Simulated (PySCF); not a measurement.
GeI (SMILES [Ge][I]), doublet, geometry from GFN2-xTB (core potentials on I). Base run: PySCF with DF-M062X/def2-TZVPD.

The PySCF input:
```python
from pyscf import gto, scf, dft
import numpy

mol = gto.M(
    atom='''
Ge   -0.00000000   -0.00000000   -1.58877700
I     0.00000000    0.00000000    0.95926159
''',
    basis='def2-tzvpd',
    ecp={'I': 'def2-tzvpd'},
    spin=1,
    verbose=4,
)
print('smallest overlap eigenvalue', numpy.linalg.eigvalsh(mol.intor('int1e_ovlp'))[0])

mf = dft.UKS(mol)
mf.xc = 'm062x'
mf = mf.density_fit(auxbasis='def2-universal-jkfit')
mf.kernel()
```

Variants of this job, named by their change (each `remove_linear_dep_` call also sets `lindep`, which decides whether the removal is switched on, to the same value as `threshold`):

```
change                               ΔE vs base (mEh)  basis functions  orbitals kept  dipole (D)  SCF cycles        outcome
-----------------------------------  ----------------  ---------------  -------------  ----------  ----------  -------------
base                                            0.000              113            113        1.65          14      converged
cart = on                                      -6.182              131            131        1.64          13      converged
remove_linear_dep_ threshold = 1e-6             0.000              113            113        1.65          14      converged
remove_linear_dep_ threshold = 1e-4             0.000              113            113        1.65          14      converged
remove_linear_dep_ threshold = 1e-2                 -              113              -           -          50  not converged
remove_linear_dep_ threshold = 1e-8             0.000              113            113        1.65          14      converged
remove_linear_dep_ threshold = 1e-3             0.000              113            113        1.65          14      converged
remove_linear_dep_ threshold = 1e-5             0.000              113            113        1.65          14      converged
```

Open shells are given as the SCF converged; they aren't shown to be the lowest states, and a large step between rows can be another state.
